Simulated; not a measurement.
C8H24N4Ti, SMILES C[N](C)[Ti]([N](C)C)([N](C)C)[N](C)C, multiplicity 1. Atoms are numbered in the order given.

```xyz
37

Ti     0.0000     0.0000     0.0000
N     -1.2867    -0.8557     1.0986
C     -0.8270    -1.6080     2.2410
C     -2.7205    -0.8335     0.9671
N     -0.8557     1.2867    -1.0986
C     -1.6080     0.8270    -2.2410
C     -0.8335     2.7205    -0.9671
N      1.2867     0.8557     1.0986
C      0.8270     1.6080     2.2410
C      2.7205     0.8335     0.9671
N      0.8557    -1.2867    -1.0986
C      0.8335    -2.7205    -0.9671
C      1.6080    -0.8270    -2.2410
H      0.2707    -1.5649     2.3210
H     -1.2439    -1.2154     3.1903
H     -1.1153    -2.6765     2.1787
H     -3.2094    -0.3873     1.8565
H     -3.0225    -0.2418     0.0917
H     -3.1401    -1.8526     0.8495
H     -1.5649    -0.2707    -2.3210
H     -2.6765     1.1153    -2.1787
H     -1.2154     1.2439    -3.1903
H     -0.3873     3.2094    -1.8565
H     -1.8526     3.1401    -0.8495
H     -0.2418     3.0225    -0.0917
H      1.2439     1.2154     3.1903
H     -0.2707     1.5649     2.3210
H      1.1153     2.6765     2.1787
H      3.2094     0.3873     1.8565
H      3.1401     1.8526     0.8495
H      3.0225     0.2418     0.0917
H      1.8526    -3.1401    -0.8495
H      0.2418    -3.0225    -0.0917
H      0.3873    -3.2094    -1.8565
H      1.2154    -1.2439    -3.1903
H      2.6765    -1.1153    -2.1787
H      1.5649     0.2707    -2.3210
```

Coordinates come from a CAM-B3LYP-D3(BJ)/def2-SVP optimisation. The multiplicity is an assumed one; other spin states were not compared. One conformer was computed; it need not be the lowest.

Two levels are set side by side: PBE-D3(BJ)/def2-SVP and CAM-B3LYP-D3(BJ)/def2-SVP. Each level has its own optimised geometry; the coordinates shown are those of the second. Differences are taken from unrounded values.

| quantity | CAM-B3LYP-D3(BJ) |
|---|---|
| mean bond length (Å) | 1.268 |
| bond Ti1–N2 (Å) | 1.896 |
| bond Ti1–N5 (Å) | 1.896 |
| bond Ti1–N8 (Å) | 1.896 |
| bond Ti1–N11 (Å) | 1.896 |
| bond N2–C3 (Å) | 1.443 |
| bond N2–C4 (Å) | 1.440 |
| bond N5–C6 (Å) | 1.443 |
| bond N5–C7 (Å) | 1.440 |
| bond N8–C9 (Å) | 1.443 |
| bond N8–C10 (Å) | 1.440 |
| bond N11–C12 (Å) | 1.440 |
| bond N11–C13 (Å) | 1.443 |
| bond C3–H14 (Å) | 1.101 |
| bond C3–H15 (Å) | 1.109 |
| bond C3–H16 (Å) | 1.108 |
| bond C4–H17 (Å) | 1.109 |

Q: What does PBE-D3(BJ) give, and how far is it from CAM-B3LYP-D3(BJ)? (Estimate from the structure and the level; the computed values follow.)

A: 
```tsv
quantity	PBE-D3(BJ)	PBE-D3(BJ) minus CAM-B3LYP-D3(BJ)
mean bond length (Å)	1.278	0.010
bond Ti1–N2 (Å)	1.919	0.023
bond Ti1–N5 (Å)	1.919	0.023
bond Ti1–N8 (Å)	1.919	0.023
bond Ti1–N11 (Å)	1.919	0.023
bond N2–C3 (Å)	1.447	0.004
bond N2–C4 (Å)	1.443	0.003
bond N5–C6 (Å)	1.447	0.004
bond N5–C7 (Å)	1.443	0.003
bond N8–C9 (Å)	1.447	0.004
bond N8–C10 (Å)	1.443	0.003
bond N11–C12 (Å)	1.443	0.003
bond N11–C13 (Å)	1.447	0.004
bond C3–H14 (Å)	1.111	0.010
bond C3–H15 (Å)	1.119	0.011
bond C3–H16 (Å)	1.119	0.011
bond C4–H17 (Å)	1.120	0.011
```

GGA bonds tend to be longer and softer than those of functionals with exact exchange. Differences between two approximate levels are no errors against the true value.
